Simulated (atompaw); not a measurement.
## Cutoff test, Np, PAW (atompaw)

```
Element                 : Np
Generator               : atompaw 4.2.0.5
Type                    : PAW
Functional              : LDA (PW92)
Relativity              : scalar-relativistic
Frozen core             : [Xe] 4f14 5d10
Valence charge          : 15
Reference configuration : 5f3.5 6s2 6p6 6d1.5 7s2 7p0
Partial waves           : 6s (bound): rc 1.85 bohr; 7s (bound): rc 3.00 bohr; 6p (bound): rc 2.10 bohr; 7p (bound, empty): rc 2.65 bohr; 6d (bound): rc 3.00 bohr; 6d channel at 3.6 Ry: rc 3.00 bohr; 5f (bound): rc 3.00 bohr; 5f channel at 2.85 Ry: rc 3.00 bohr
Local potential         : bessel scheme, radius 2.90 bohr
Core correction         : smooth core density matched at 2.20 bohr
Augmentation charge     : besselshape compensation charge, radius 2.55 bohr; PAW radius 3.00 bohr; waves and projectors: custom rrkj vanderbiltortho
```

The pseudo-atom Hamiltonian at the reference potential is diagonalised in spherical Bessel functions j_l(qr) that vanish at 20 bohr, with q² up to the cutoff. All-electron valence levels (Ry): 6s -3.7954, 7s -0.3433, 6p -1.8530, 7p -0.0926, 6d -0.2070, 5f -0.4407.

How do the lowest levels (Ry) of each channel move with the cutoff, and are there ghosts?

```tsv
cutoff (Ry)	s #1	s #2	p #1	p #2	d #1	f #1	Σ f·Δε (mRy)
8	-3.7399	-0.3433	-1.8132	-0.0761	-0.2014	-0.2201	1130.1
10	-3.7779	-0.3433	-1.8306	-0.0806	-0.2063	-0.3995	314.5
12	-3.7903	-0.3433	-1.8419	-0.0856	-0.2069	-0.4350	97.1
15	-3.7940	-0.3433	-1.8509	-0.0913	-0.2069	-0.4404	16.3
18	-3.7951	-0.3433	-1.8525	-0.0924	-0.2070	-0.4405	4.1
21	-3.7952	-0.3434	-1.8528	-0.0925	-0.2070	-0.4406	2.0
25	-3.7952	-0.3434	-1.8528	-0.0925	-0.2070	-0.4406	1.6
30	-3.7952	-0.3434	-1.8529	-0.0926	-0.2070	-0.4407	0.9
35	-3.7953	-0.3434	-1.8530	-0.0926	-0.2070	-0.4407	0.4
40	-3.7953	-0.3434	-1.8530	-0.0926	-0.2070	-0.4407	0.3
400	-3.7953	-0.3434	-1.8530	-0.0926	-0.2070	-0.4407	0.0
```

Result: no extra level below or beside the all-electron valence levels (s, p, d, f tested); 10 mRy is reached at 18 Ry and 1 mRy at 30 Ry.

The atompaw run behind this took 24 s on one thread (processor not recorded).
